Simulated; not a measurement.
The numbers below are computed, except where a source is named.
The dubnium ion Db3+, configuration [Rn] 5f14 6d1 7d1 (not the ground configuration). Code: a radial shooting solver on a logarithmic mesh with Libxc functionals. Model: Dirac Kohn-Sham, PBE, spin-unpolarised, spherical densities, point nucleus; open shells are shared between the two j in proportion to 2j + 1.

Normalised radial functions P(r) = r R(r) (large component), r in bohr:

r,5f7/2,6d5/2,7d5/2
0.00178,0.0000,0.0000,0.0000
0.002089,0.0000,0.0001,0.0000
0.002471,0.0000,0.0001,0.0001
0.0029,0.0000,0.0002,0.0001
0.00343,0.0000,0.0003,0.0001
0.004025,0.0000,0.0005,0.0002
0.004761,0.0000,0.0007,0.0003
0.005588,0.0000,0.0012,0.0005
0.00661,0.0001,0.0018,0.0008
0.007757,0.0001,0.0028,0.0013
0.009176,0.0002,0.0043,0.0020
0.01077,0.0004,0.0065,0.0030
0.01274,0.0007,0.0098,0.0045
0.01495,0.0013,0.0145,0.0067
0.01768,0.0023,0.0215,0.0099
0.02075,0.0040,0.0308,0.0142
0.02455,0.0070,0.0440,0.0203
0.02881,0.0119,0.0604,0.0279
0.03407,0.0204,0.0820,0.0378
0.03999,0.0333,0.1061,0.0490
0.0473,0.0545,0.1333,0.0615
0.05551,0.0849,0.1575,0.0727
0.06566,0.1311,0.1753,0.0809
0.07706,0.1917,0.1775,0.0819
0.09115,0.2739,0.1560,0.0719
0.107,0.3674,0.1068,0.0491
0.1265,0.4724,0.0249,0.0112
0.1485,0.5625,-0.0722,-0.0336
0.1757,0.6211,-0.1716,-0.0794
0.2061,0.6142,-0.2343,-0.1081
0.2439,0.5138,-0.2350,-0.1080
0.2862,0.3174,-0.1581,-0.0719
0.3385,0.0159,-0.0061,-0.0013
0.3972,-0.3259,0.1672,0.0787
0.4699,-0.6813,0.3165,0.1465
0.5514,-0.9536,0.3702,0.1688
0.6523,-1.1185,0.3003,0.1324
0.7655,-1.1450,0.1224,0.0456
0.9056,-1.0552,-0.1360,-0.0768
1.063,-0.8958,-0.3932,-0.1931
1.257,-0.6953,-0.6191,-0.2831
1.475,-0.5066,-0.7556,-0.3146
1.745,-0.3346,-0.7991,-0.2754
2.048,-0.2066,-0.7494,-0.1676
2.422,-0.1123,-0.6255,0.0057
2.843,-0.0560,-0.4713,0.1994
3.363,-0.0232,-0.3076,0.3899
3.946,-0.0086,-0.1819,0.5207
4.668,-0.0025,-0.0894,0.5583
5.478,-0.0006,-0.0375,0.4853
6.48,-0.0001,-0.0118,0.3396
7.605,0.0000,-0.0030,0.1976
8.996,0.0000,-0.0005,0.0877
10.56,0.0000,-0.0001,0.0310
12.49,0.0000,0.0000,0.0076
14.66,0.0000,0.0000,0.0014

5f7/2: eigenvalue -54.542 eV, 1 radial node at r = 0.341 bohr, <r> = 0.907 bohr, 90 % of the charge inside 1.41 bohr. 6d5/2: eigenvalue -31.000 eV, 3 radial nodes at r = 0.132, 0.340, 0.832 bohr, <r> = 2.03 bohr, 90 % of the charge inside 2.99 bohr. 7d5/2: eigenvalue -13.573 eV, 4 radial nodes at r = 0.132, 0.339, 0.817, 2.41 bohr, <r> = 4.71 bohr, 90 % of the charge inside 6.61 bohr.

Run time: the run behind this took 0.28 s on one thread (processor not recorded).
